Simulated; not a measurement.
Trial structure: C3H5Ga (intended: SMILES C#C[CH2][GaH2]), bond C3-H7 stretched by 0.5 A.

```xyz
9

C     -2.2019     0.1211    -0.2448
C     -1.0893    -0.2489     0.0343
C      0.2637    -0.6950     0.3755
Ga     1.6305     0.6496     0.0063
H     -3.1950     0.4617    -0.4816
H      0.2965    -0.8991     1.4770
H      0.5082    -2.0623    -0.4283
H      2.7735     0.4658    -0.8155
H      1.0138     2.2072     0.0771
```
Charge 0, spin multiplicity 1.

Describe the outcome of relaxing it with PBE0/def2-TZVP, restricted as run.

After 30 energy evaluations the energy has fallen by 56.5 kcal/mol and it rearranges. Against the start: Newly counted as bonds: C2–Ga4 (2.86 → 2.22 Å), C3–H7 (1.60 → 1.09 Å). The end point (Cs): minimum.

Final geometry:
```xyz
9

C     -1.5699     0.3106    -0.5319
C     -0.8633    -0.4662     0.0924
C      0.3217    -0.9979     0.6733
Ga     0.9824     0.7274    -0.2238
H     -2.3798     0.8104    -1.0117
H      0.3368    -1.0057     1.7599
H      0.6714    -1.9279     0.2331
H      1.5100     0.5590    -1.6804
H      0.9907     1.9902     0.6892
```

Another start of this set ends 10.9 kcal/mol lower at this level (bonds 1 C–C, 2 C–Ga, 4 C–H, 1 Ga–H; C1). The multiplicity was held at 1; other spin states were not compared, and one may lie lower. Bonds are judged by distance (1.2 times the sum of covalent radii, 1.32 for bridging hydrogen, 1.5 where pieces are held stiffly; atoms across a flat four-ring of two O, N, S or halogen bridges, and doubly bridged s-block atoms, are not joined).
